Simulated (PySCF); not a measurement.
Spectra and structures to be paired. Computed with TDDFT CAM-B3LYP/def2-SVPD, vertical, gas phase, core orbitals frozen in the response in PySCF 2.14.0, density-fitted response routines. Geometries: PBE0-D3(BJ)/def2-SVP; one conformer of each isolated species. Triplets are in the Tamm–Dancoff approximation.

A. `C(c1cocc1)CC`
B. `[CH3][Cu]<-[PH3]`
C. `O=Cc1ccc(CF)cc1`
D. `C#CCC#C`
E. `C#C/C=C/C=S`

Lowest singlet levels (six at most, fewer where fewer were computed) with oscillator strengths:

1. 6.20 eV (f 0.139); 6.48 eV (f 0.003); 6.82 eV (f 0.005); 7.07 eV (f 0.032); 7.25 eV (f 0.036); 7.57 eV (f 0.040); T1 4.04 eV
2. 6.43 eV (f 0.000); 6.58 eV (f 0.000); 6.76 eV (f 0.005); 6.83 eV (f 0.000); 6.84 eV (f 0.003); 6.87 eV (f 0.001); T1 5.34 eV
3. 2.06 eV (f 0.000); 4.22 eV (f 0.771); 4.55 eV (f 0.000); 5.74 eV (f 0.000); 5.90 eV (f 0.046); 6.16 eV (f 0.000); T1 1.61 eV
4. 3.91 eV (f 0.000); 5.01 eV (f 0.013); 5.29 eV (f 0.331); 6.39 eV (f 0.212); 6.56 eV (f 0.000); 6.72 eV (f 0.525)
5. 4.39 eV (f 0.086 summed over 2 states); 4.99 eV (f 0.030); 5.35 eV (f 0.000 summed over 2 states); 5.43 eV (f 0.000); 5.47 eV (f 0.003 summed over 2 states); 5.54 eV (f 0.011 summed over 2 states); T1 3.98 eV

Question: Which spectrum belongs to which structure?

Answer: 1 = A, 2 = D, 3 = E, 4 = C, 5 = B.
- A: S1 at 6.20 eV, HOMO→LUMO (66%), HOMO→LUMO+1 (29%); Löwdin shares by element: HOMO carbon 81% or more (atoms not listed hold the other 19%); LUMO carbon 37% or more, oxygen 14% (atoms not listed hold the other 49%); HOMO -7.81 and LUMO 1.32 eV.
- B: S1 at 4.39 eV, HOMO→LUMO/LUMO+1 (≥93%); for S1 the Löwdin share of copper is 34% in HOMO and 36% in LUMO; HOMO -7.12 and LUMO 0.34 eV.
- C: S1 at 3.91 eV, HOMO-1→LUMO (86%), HOMO-1→LUMO+4 (10%); Löwdin shares by element: HOMO carbon 61% or more (atoms not listed hold the other 39%); LUMO carbon 45% or more, oxygen 18% (atoms not listed hold the other 36%); HOMO -8.86 and LUMO -0.93 eV; point group Cs, 2 of its 6 listed states under f = 0.0005.
- D: S1 at 6.43 eV, HOMO→LUMO+1 (45%), HOMO→LUMO (19%), HOMO-3→LUMO+6 (14%); Löwdin shares by element: HOMO carbon 79% or more (atoms not listed hold the other 21%); LUMO carbon 61% or more (atoms not listed hold the other 39%); HOMO -9.12 and LUMO 1.21 eV; point group C2v, 3 of its 6 listed states under f = 0.0005.
- E: S1 at 2.06 eV, HOMO→LUMO (94%); Löwdin shares by element: HOMO sulfur 77%, carbon 15% or more; LUMO carbon 49% or more, sulfur 31% (atoms not listed hold the other 20%); HOMO -8.00 and LUMO -2.16 eV; point group Cs, 4 of its 6 listed states under f = 0.0005.

A slash joins orbitals within 0.01 eV of each other, whose weights are summed (≥ marks a lower bound).

Timing: 5 timed runs behind this (TDDFT CAM-B3LYP/def2-SVPD; inputs of 9 to 18 atoms) took 28 s to 2.1 min of wall time each (median 87 s), on one thread of Arm Neoverse N1 (where recorded). Some hosts were shared with other jobs, which can slow a run.
